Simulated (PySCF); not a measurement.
PySCF input for Cl2Zn, SMILES [Cl][Zn][Cl] (connectivity only; charge and spin as stated), charge -1, multiplicity 2, B3LYP/def2-TZVPD. Coordinates come from a r2SCAN-D4/def2-SVPD optimisation. The multiplicity is an assumed one; other spin states were not compared. The isomer is the one that the SMILES or the coordinates give; other isomers of the formula were not compared.

```python
import numpy as np
from pyscf import gto, scf, dft, lo
from pyscf.data import radii
from pyscf.prop.polarizability import uks as pol

mol = gto.M(
    atom='''
    Zn    0.00000000    0.00000000    0.63361058
    Cl    0.00000000    1.95844790   -0.55906816
    Cl    0.00000000   -1.95844790   -0.55906816
    ''',
    basis='def2-TZVPD',
    charge=-1,
    spin=1,
    max_memory=1600,
    verbose=4,
)
mf = dft.UKS(mol, xc='b3lyp').density_fit(auxbasis='def2-universal-jkfit')
mf.grids.level = 3
mf.conv_tol = 1e-10
mf.max_cycle = 100
mf.kernel()
fine, coarse = mf.grids, dft.Grids(mol).set(level=1).build(with_non0tab=True)
for _ in range(3):  # follow internal instabilities
    mf.grids = coarse
    mo, _, stable, _ = mf.stability(return_status=True, nroots=4)
    mf.grids = fine
    if stable:
        break
    mf.kernel(mf.make_rdm1(mo, mf.mo_occ))
mf.analyze()

dm = mf.make_rdm1()
dma, dmb = (dm[0], dm[1]) if dm.ndim == 3 else (dm / 2, dm / 2)
S, Zs, sl = mol.intor('int1e_ovlp'), mol.atom_charges(), mol.aoslice_by_atom()[:, 2:]
def atom_sum(d, blocks=sl):
    return np.array([d[p0:p1].sum() for p0, p1 in blocks])
pop = {'Mulliken': (atom_sum(np.diag(dma @ S)), atom_sum(np.diag(dmb @ S)))}
for name, c in (('lowdin', lo.orth_ao(mol, 'lowdin', pre_orth_ao=None)), ('meta_lowdin', lo.orth_ao(mol, 'meta_lowdin'))):
    c = S @ c
    pop[name] = (atom_sum(np.diag(c.T @ dma @ c)), atom_sum(np.diag(c.T @ dmb @ c)))

for name, (a, b) in pop.items():
    print(name, 'charges', (Zs - a - b).round(4), 'spin', (a - b).round(4))
PS, RS = (dma + dmb) @ S, (dma - dmb) @ S
mayer = np.array([[(PS[a:b, c:d] * PS[c:d, a:b].T + RS[a:b, c:d] * RS[c:d, a:b].T).sum() for c, d in sl] for a, b in sl])
c = S @ lo.orth_ao(mol, 'lowdin', pre_orth_ao=None)
wa, wb = c.T @ dma @ c, c.T @ dmb @ c
wiberg = np.array([[2 * (wa[a:b, e:f]**2 + wb[a:b, e:f]**2).sum() for e, f in sl] for a, b in sl])
for i in range(mol.natm):
    for j in range(i):
        if max(mayer[i, j], wiberg[i, j]) > 0.1:
            print(f'bond order {mol.atom_symbol(j)}{j + 1}-{mol.atom_symbol(i)}{i + 1}: Mayer {mayer[i, j]:.3f}, Wiberg (Lowdin) {wiberg[i, j]:.3f}')
# multipoles about the centre of nuclear charge
Zn = np.array([gto.charge(mol.atom_pure_symbol(i)) for i in range(mol.natm)])
O = Zn @ mol.atom_coords() / Zn.sum()
R = mol.atom_coords() - O
with mol.with_common_orig(O):
    r, rr = mol.intor('int1e_r'), mol.intor('int1e_rr').reshape(3, 3, mol.nao, mol.nao)
dip = (Zs @ R - np.einsum('xij,ij->x', r, dma + dmb)) * 2.541746473
q2 = np.einsum('a,ax,ay->xy', Zs, R, R) - np.einsum('xyij,ij->xy', rr, dma + dmb)
quad = (1.5 * q2 - 0.5 * np.trace(q2) * np.eye(3)) * 1.3450342
print('dipole / D', dip.round(4), 'traceless quadrupole (Buckingham) / D A', quad.round(4))
# charges fitted to the electrostatic potential on shells of 1.4 to 2.0 van der Waals radii
rv = radii.VDW[Zn]
leb = dft.LebedevGrid.MakeAngularGrid(50)[:, :3]
pts = np.vstack([p for s in (1.4, 1.6, 1.8, 2.0) for i in range(mol.natm) for p in [mol.atom_coord(i) + s * rv[i] * leb]
                 for p in [p[(np.linalg.norm(p[:, None] - mol.atom_coords(), axis=2) >= s * rv - 1e-6).all(1)]]])
A = 1 / np.linalg.norm(pts[:, None] - mol.atom_coords(), axis=2)
V = A @ Zs - np.hstack([np.einsum('gij,ij->g', mol.intor('int1e_grids', grids=p), dma + dmb) for p in np.array_split(pts, 40)])
n = mol.natm
esp = np.linalg.solve(np.block([[A.T @ A, np.ones((n, 1))], [np.ones((1, n)), np.zeros((1, 1))]]), np.r_[A.T @ V, mol.charge])[:n]
print('ESP charges', esp.round(4))
p = pol.Polarizability(mf)
p.max_cycle_cphf = 60
try:
    alpha = p.polarizability()
except RuntimeError as err:
    print('polarisability failed:', err)
```

It prints:

```
PySCF version 2.14.0

[INPUT] verbose = 4
[INPUT] num. atoms = 3
[INPUT] num. electrons = 65
[INPUT] charge = -1
[INPUT] spin (= nelec alpha-beta = 2S) = 1
[INPUT] symmetry False subgroup None
[INPUT] Mole.unit = angstrom
[INPUT] Symbol           X                Y                Z      unit          X                Y                Z       unit  Magmom
[INPUT]  1 Zn     0.000000000000   0.000000000000   0.633610580000 AA    0.000000000000   0.000000000000   1.197350465827 Bohr   0.0
[INPUT]  2 Cl     0.000000000000   1.958447900000  -0.559068160000 AA    0.000000000000   3.700930160230  -1.056485707365 Bohr   0.0
[INPUT]  3 Cl     0.000000000000  -1.958447900000  -0.559068160000 AA    0.000000000000  -3.700930160230  -1.056485707365 Bohr   0.0

nuclear repulsion = 274.435850370986
number of shells = 49
number of NR pGTOs = 242
number of NR cGTOs = 143
basis = def2-TZVPD
ecp = {}


******** <class 'pyscf.df.df_jk.DFUKS'> ********
method = DFUKS
initial guess = minao
damping factor = 0
level_shift factor = 0
DIIS = <class 'pyscf.scf.diis.CDIIS'>
diis_start_cycle = 1
diis_space = 8
diis_damp = 0
SCF conv_tol = 1e-10
SCF conv_tol_grad = None
SCF max_cycles = 100
direct_scf = False
number electrons alpha = 33  beta = 32
XC library pyscf.dft.libxc version 7.1.2
    S. Lehtola, C. Steigemann, M. J. T. Oliveira, and M. A. L. Marques,  SoftwareX 7, 1–5 (2018)
XC functionals = b3lyp
    P. J. Stephens, F. J. Devlin, C. F. Chabalowski, and M. J. Frisch,  J. Phys. Chem. 98, 11623 (1994)
radial grids:
    Treutler-Ahlrichs [JCP 102, 346 (1995); DOI:10.1063/1.469408] (M4) radial grids

becke partition: Becke, JCP 88, 2547 (1988); DOI:10.1063/1.454033
pruning grids: <function nwchem_prune>
grids dens level: 3
symmetrized grids: False
atomic radii adjust function: <function treutler_atomic_radii_adjust>
small_rho_cutoff = 0
Set gradient conv threshold to 1e-05
tot grids = 58400
******** <class 'pyscf.df.df.DF'> ********
auxbasis = def2-universal-jkfit
init E= -2699.56372312105
  alpha nocc = 33  HOMO = -0.141740389590417  LUMO = -0.0201125381087206
  beta  nocc = 32  HOMO = -0.340562886252986  LUMO = -0.141740389590417

WARN: HOMO -0.141740389590417 >= LUMO -0.141740389590417

cycle= 1 E= -2699.93131887466  delta_E= -0.368  |g|= 0.673  |ddm|= 1.21
  alpha nocc = 33  HOMO = 0.00148586797892136  LUMO = 0.117073194788551
  beta  nocc = 32  HOMO = -0.025754464662766  LUMO = 0.0559403065455371
  HOMO = 0.00148586797892  LUMO = 0.0559403065455  gap/eV = 1.48178
cycle= 2 E= -2699.6697430903  delta_E= 0.262  |g|= 1.34  |ddm|= 1.16
  alpha nocc = 33  HOMO = 0.000260737809568923  LUMO = 0.120912397253989
  beta  nocc = 32  HOMO = -0.0999001298153121  LUMO = 0.0692651746052526
  HOMO = 0.000260737809569  LUMO = 0.0692651746053  gap/eV = 1.87771
cycle= 3 E= -2700.06089835006  delta_E= -0.391  |g|= 0.0663  |ddm|= 0.676
  alpha nocc = 33  HOMO = -0.0116241878945011  LUMO = 0.117877232753585
  beta  nocc = 32  HOMO = -0.123847668308153  LUMO = 0.0621937423054
  HOMO = -0.0116241878945  LUMO = 0.0621937423054  gap/eV = 2.00869
cycle= 4 E= -2700.06283439792  delta_E= -0.00194  |g|= 0.0458  |ddm|= 0.108
  alpha nocc = 33  HOMO = -0.0106440003082646  LUMO = 0.118272762843375
  beta  nocc = 32  HOMO = -0.118538609561326  LUMO = 0.0646972356133055
  HOMO = -0.0106440003083  LUMO = 0.0646972356133  gap/eV = 2.05014
cycle= 5 E= -2700.06340766481  delta_E= -0.000573  |g|= 0.00478  |ddm|= 0.0387
  alpha nocc = 33  HOMO = -0.0100241455272823  LUMO = 0.118563152567859
  beta  nocc = 32  HOMO = -0.118987236507734  LUMO = 0.065885815977019
  HOMO = -0.0100241455273  LUMO = 0.065885815977  gap/eV = 2.06562
cycle= 6 E= -2700.06342284282  delta_E= -1.52e-05  |g|= 0.00271  |ddm|= 0.0109
  alpha nocc = 33  HOMO = -0.0103962825162078  LUMO = 0.118480761178153
  beta  nocc = 32  HOMO = -0.119045656722479  LUMO = 0.0657880101816737
  HOMO = -0.0103962825162  LUMO = 0.0657880101817  gap/eV = 2.07308
cycle= 7 E= -2700.06342792107  delta_E= -5.08e-06  |g|= 0.000265  |ddm|= 0.00629
  alpha nocc = 33  HOMO = -0.0104557050911858  LUMO = 0.118472307482612
  beta  nocc = 32  HOMO = -0.119073591369097  LUMO = 0.0657843846242692
  HOMO = -0.0104557050912  LUMO = 0.0657843846243  gap/eV = 2.07460
cycle= 8 E= -2700.06342804248  delta_E= -1.21e-07  |g|= 0.000176  |ddm|= 0.00201
  alpha nocc = 33  HOMO = -0.0104517615688096  LUMO = 0.118472278646977
  beta  nocc = 32  HOMO = -0.119075939602759  LUMO = 0.0657973919358312
  HOMO = -0.0104517615688  LUMO = 0.0657973919358  gap/eV = 2.07485
cycle= 9 E= -2700.06342806035  delta_E= -1.79e-08  |g|= 3.85e-05  |ddm|= 0.000331
  alpha nocc = 33  HOMO = -0.0104465474863069  LUMO = 0.118473024452655
  beta  nocc = 32  HOMO = -0.119071748211978  LUMO = 0.0658027371802916
  HOMO = -0.0104465474863  LUMO = 0.0658027371803  gap/eV = 2.07485
cycle= 10 E= -2700.06342806139  delta_E= -1.03e-09  |g|= 1.4e-05  |ddm|= 6.33e-05
  alpha nocc = 33  HOMO = -0.0104479297453572  LUMO = 0.1184724932295
[...]
spin_pop of  2 Cl 3dxz      0.00003
spin_pop of  2 Cl 3dx2-y2    0.00052
spin_pop of  2 Cl 4dxy      0.00002
spin_pop of  2 Cl 4dyz      0.00014
spin_pop of  2 Cl 4dz^2     0.00217
spin_pop of  2 Cl 4dxz      0.00000
spin_pop of  2 Cl 4dx2-y2    0.00114
spin_pop of  2 Cl 5dxy      0.00004
spin_pop of  2 Cl 5dyz      0.00165
spin_pop of  2 Cl 5dz^2     0.00275
spin_pop of  2 Cl 5dxz      0.00002
spin_pop of  2 Cl 5dx2-y2    0.00015
spin_pop of  2 Cl 4f-3      0.00005
spin_pop of  2 Cl 4f-2      0.00001
spin_pop of  2 Cl 4f-1      0.00004
spin_pop of  2 Cl 4f+0      0.00002
spin_pop of  2 Cl 4f+1      0.00000
spin_pop of  2 Cl 4f+2      0.00004
spin_pop of  2 Cl 4f+3      0.00001
 ** Mulliken Spin Density (per atom)  **
spin density of  0 Zn =      0.73227
spin density of  1 Cl =      0.13387
spin density of  2 Cl =      0.13387
 ** Mulliken pop alpha/beta on meta-lowdin orthogonal AOs **
 ** Mulliken pop       alpha | beta **
pop of  0 Zn 1s        0.99999 | 0.99999
pop of  0 Zn 2s        0.99987 | 0.99986
pop of  0 Zn 3s        0.99964 | 0.99959
pop of  0 Zn 4s        0.88761 | 0.27722
pop of  0 Zn 5s        0.01664 | 0.00424
pop of  0 Zn 6s        0.00145 | 0.00053
pop of  0 Zn 2px       0.99998 | 0.99998
pop of  0 Zn 2py       0.99998 | 0.99998
pop of  0 Zn 2pz       0.99998 | 0.99998
pop of  0 Zn 3px       0.99996 | 0.99997
pop of  0 Zn 3py       0.99996 | 0.99997
pop of  0 Zn 3pz       0.99997 | 0.99997
pop of  0 Zn 4px       0.00888 | 0.00734
pop of  0 Zn 4py       0.00960 | 0.01012
pop of  0 Zn 4pz       0.10316 | 0.00537
pop of  0 Zn 5px       0.00063 | 0.00053
pop of  0 Zn 5py       0.00491 | 0.00486
pop of  0 Zn 5pz       0.00125 | 0.00164
pop of  0 Zn 6px       0.00010 | 0.00008
pop of  0 Zn 6py       0.00012 | 0.00012
pop of  0 Zn 6pz       0.00033 | 0.00012
pop of  0 Zn 7px       0.00001 | 0.00001
pop of  0 Zn 7py       0.00019 | 0.00021
pop of  0 Zn 7pz       0.00011 | 0.00002
pop of  0 Zn 3dxy      0.99877 | 0.99898
pop of  0 Zn 3dyz      0.99726 | 0.99810
pop of  0 Zn 3dz^2     0.99873 | 0.99894
pop of  0 Zn 3dxz      0.99870 | 0.99916
pop of  0 Zn 3dx2-y2    0.99744 | 0.99327
pop of  0 Zn 4dxy      0.00068 | 0.00057
pop of  0 Zn 4dyz      0.00057 | 0.00038
pop of  0 Zn 4dz^2     0.00127 | 0.00042
pop of  0 Zn 4dxz      0.00033 | 0.00023
pop of  0 Zn 4dx2-y2    0.00047 | 0.00041
pop of  0 Zn 5dxy      0.00101 | 0.00089
pop of  0 Zn 5dyz      0.00124 | 0.00090
pop of  0 Zn 5dz^2     0.00280 | 0.00069
pop of  0 Zn 5dxz      0.00076 | 0.00056
pop of  0 Zn 5dx2-y2    0.00073 | 0.00061
pop of  0 Zn 6dxy      0.00023 | 0.00024
pop of  0 Zn 6dyz      0.00051 | 0.00053
pop of  0 Zn 6dz^2     0.00309 | 0.00008
pop of  0 Zn 6dxz      0.00000 | 0.00001
pop of  0 Zn 6dx2-y2    0.00013 | 0.00013
pop of  0 Zn 4f-3      0.00000 | 0.00000
pop of  0 Zn 4f-2      0.00000 | 0.00000
pop of  0 Zn 4f-1      0.00000 | 0.00000
pop of  0 Zn 4f+0      0.00000 | 0.00000
pop of  0 Zn 4f+1      0.00000 | 0.00000
pop of  0 Zn 4f+2      0.00000 | 0.00000
pop of  0 Zn 4f+3      0.00000 | 0.00000
pop of  1 Cl 1s        0.99999 | 0.99999
pop of  1 Cl 2s        0.99985 | 0.99985
pop of  1 Cl 3s        0.99512 | 0.98203
pop of  1 Cl 4s        0.00489 | 0.00103
pop of  1 Cl 5s        0.00059 | 0.00037
pop of  1 Cl 6s        0.00069 | 0.00021
pop of  1 Cl 2px       0.99996 | 0.99996
pop of  1 Cl 2py       0.99996 | 0.99995
pop of  1 Cl 2pz       0.99996 | 0.99996
pop of  1 Cl 3px       0.98926 | 0.99002
pop of  1 Cl 3py       0.96472 | 0.91349
pop of  1 Cl 3pz       0.98700 | 0.94289
pop of  1 Cl 4px       0.00365 | 0.00383
pop of  1 Cl 4py       0.00942 | 0.00182
pop of  1 Cl 4pz       0.00274 | 0.00300
pop of  1 Cl 5px       0.00040 | 0.00038
pop of  1 Cl 5py       0.00038 | 0.00028
pop of  1 Cl 5pz       0.00163 | 0.00029
pop of  1 Cl 6px       0.00003 | 0.00003
pop of  1 Cl 6py       0.00139 | 0.00044
pop of  1 Cl 6pz       0.00147 | 0.00017
pop of  1 Cl 7px       0.00002 | 0.00002
pop of  1 Cl 7py       0.00052 | 0.00012
pop of  1 Cl 7pz       0.00069 | 0.00006
pop of  1 Cl 3dxy      0.00057 | 0.00053
pop of  1 Cl 3dyz      0.00178 | 0.00191
pop of  1 Cl 3dz^2     0.00146 | 0.00047
pop of  1 Cl 3dxz      0.00025 | 0.00022
pop of  1 Cl 3dx2-y2    0.00163 | 0.00111
pop of  1 Cl 4dxy      0.00029 | 0.00027
pop of  1 Cl 4dyz      0.00042 | 0.00028
pop of  1 Cl 4dz^2     0.00242 | 0.00026
pop of  1 Cl 4dxz      0.00012 | 0.00012
pop of  1 Cl 4dx2-y2    0.00130 | 0.00016
pop of  1 Cl 5dxy      0.00027 | 0.00024
pop of  1 Cl 5dyz      0.00172 | 0.00006
pop of  1 Cl 5dz^2     0.00298 | 0.00023
pop of  1 Cl 5dxz      0.00010 | 0.00007
pop of  1 Cl 5dx2-y2    0.00039 | 0.00024
pop of  1 Cl 4f-3      0.00010 | 0.00005
pop of  1 Cl 4f-2      0.00003 | 0.00002
pop of  1 Cl 4f-1      0.00009 | 0.00005
pop of  1 Cl 4f+0      0.00007 | 0.00004
pop of  1 Cl 4f+1      0.00000 | 0.00000
pop of  1 Cl 4f+2      0.00015 | 0.00010
pop of  1 Cl 4f+3      0.00003 | 0.00003
pop of  2 Cl 1s        0.99999 | 0.99999
pop of  2 Cl 2s        0.99985 | 0.99985
pop of  2 Cl 3s        0.99512 | 0.98203
pop of  2 Cl 4s        0.00489 | 0.00103
pop of  2 Cl 5s        0.00059 | 0.00037
pop of  2 Cl 6s        0.00069 | 0.00021
pop of  2 Cl 2px       0.99996 | 0.99996
pop of  2 Cl 2py       0.99996 | 0.99995
pop of  2 Cl 2pz       0.99996 | 0.99996
pop of  2 Cl 3px       0.98926 | 0.99002
pop of  2 Cl 3py       0.96472 | 0.91349
pop of  2 Cl 3pz       0.98700 | 0.94289
pop of  2 Cl 4px       0.00365 | 0.00383
pop of  2 Cl 4py       0.00942 | 0.00182
pop of  2 Cl 4pz       0.00274 | 0.00300
pop of  2 Cl 5px       0.00040 | 0.00038
pop of  2 Cl 5py       0.00038 | 0.00028
pop of  2 Cl 5pz       0.00163 | 0.00029
pop of  2 Cl 6px       0.00003 | 0.00003
pop of  2 Cl 6py       0.00139 | 0.00044
pop of  2 Cl 6pz       0.00147 | 0.00017
pop of  2 Cl 7px       0.00002 | 0.00002
pop of  2 Cl 7py       0.00052 | 0.00012
pop of  2 Cl 7pz       0.00069 | 0.00006
pop of  2 Cl 3dxy      0.00057 | 0.00053
pop of  2 Cl 3dyz      0.00178 | 0.00191
pop of  2 Cl 3dz^2     0.00146 | 0.00047
pop of  2 Cl 3dxz      0.00025 | 0.00022
pop of  2 Cl 3dx2-y2    0.00163 | 0.00111
pop of  2 Cl 4dxy      0.00029 | 0.00027
pop of  2 Cl 4dyz      0.00042 | 0.00028
pop of  2 Cl 4dz^2     0.00242 | 0.00026
pop of  2 Cl 4dxz      0.00012 | 0.00012
pop of  2 Cl 4dx2-y2    0.00130 | 0.00016
pop of  2 Cl 5dxy      0.00027 | 0.00024
pop of  2 Cl 5dyz      0.00172 | 0.00006
pop of  2 Cl 5dz^2     0.00298 | 0.00023
pop of  2 Cl 5dxz      0.00010 | 0.00007
pop of  2 Cl 5dx2-y2    0.00039 | 0.00024
pop of  2 Cl 4f-3      0.00010 | 0.00005
pop of  2 Cl 4f-2      0.00003 | 0.00002
pop of  2 Cl 4f-1      0.00009 | 0.00005
pop of  2 Cl 4f+0      0.00007 | 0.00004
pop of  2 Cl 4f+1      0.00000 | 0.00000
pop of  2 Cl 4f+2      0.00015 | 0.00010
pop of  2 Cl 4f+3      0.00003 | 0.00003
In total            33.00000 | 32.00000
 [note: PySCF takes these on meta-Lowdin orbitals]
 ** Mulliken atomic charges   ( Nelec_alpha | Nelec_beta ) **
charge of  0Zn =      0.65414  (    15.03906     14.30680 )
charge of  1Cl =     -0.82707  (     8.98047      8.84660 )
charge of  2Cl =     -0.82707  (     8.98047      8.84660 )

WARN: System has nonzero charge -1; the dipole moment is origin-dependent.
Location of origin: [0. 0. 0.]

Dipole moment(X, Y, Z, Debye): -0.00000, -0.00000,  1.29523
Mulliken charges [-0.091  -0.4545 -0.4545] spin [0.9428 0.0286 0.0286]
lowdin charges [-0.1038 -0.4481 -0.4481] spin [0.646 0.177 0.177]
meta_lowdin charges [ 0.6541 -0.8271 -0.8271] spin [0.7323 0.1339 0.1339]
bond order Zn1-Cl2: Mayer 0.592, Wiberg (Lowdin) 1.498
bond order Zn1-Cl3: Mayer 0.592, Wiberg (Lowdin) 1.498
bond order Cl2-Cl3: Mayer 0.004, Wiberg (Lowdin) 0.220
dipole / D [-0.     -0.      1.2952] traceless quadrupole (Buckingham) / D A [[ 14.4114  -0.       0.    ]
 [ -0.     -18.7713  -0.    ]
 [  0.      -0.       4.3599]]
ESP charges [ 0.0544 -0.5272 -0.5272]
Isotropic polarizability 93.822763351
Polarizability anisotropy 29.9243478037
```

Self-consistency was reached.
